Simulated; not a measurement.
Results of a calculation; reference values are marked as such.
The thorium ion Th16+, 74 electrons, occupied as [Xe] 4f14 5d6. Code: a radial shooting solver on a logarithmic mesh with Libxc functionals. Model: scalar-relativistic Kohn-Sham, PBEsol, spin-polarised, spherical densities, finite nucleus; open shells are filled with parallel spins first (spin-orbit coupling, left out, can overturn this in heavy ions); Fermi nuclear charge, rms radius 5.7848 fm.

Unscreened Slater integrals over Kohn-Sham orbitals (eV). They are taken over the spin-up orbitals.

integral    value
F0(5d,5d)  28.678
F2(5d,5d)  15.370
F4(5d,5d)  10.583
F0(5d,5p)  30.278
F2(5d,5p)  16.057
G1(5d,5p)  20.085
G3(5d,5p)  12.774
F0(5d,5s)  31.452
G2(5d,5s)  14.378
F0(5p,5p)  32.295
F2(5p,5p)  17.518
F0(5p,5s)  33.830
G1(5p,5s)  22.623
F0(5s,5s)  35.725

Derived for the open shells (J is the average intra-shell exchange parameter used in DFT+U). 5d: Racah B = F2/49 - 5 F4/441 = 0.1937 eV, C = 35 F4/441 = 0.8399 eV, C/B = 4.34, F4/F2 = 0.689, J = (F2 + F4)/14 = 1.854 eV.

Cost: the calculation behind this took 0.25 s of wall time on one thread (processor not recorded).
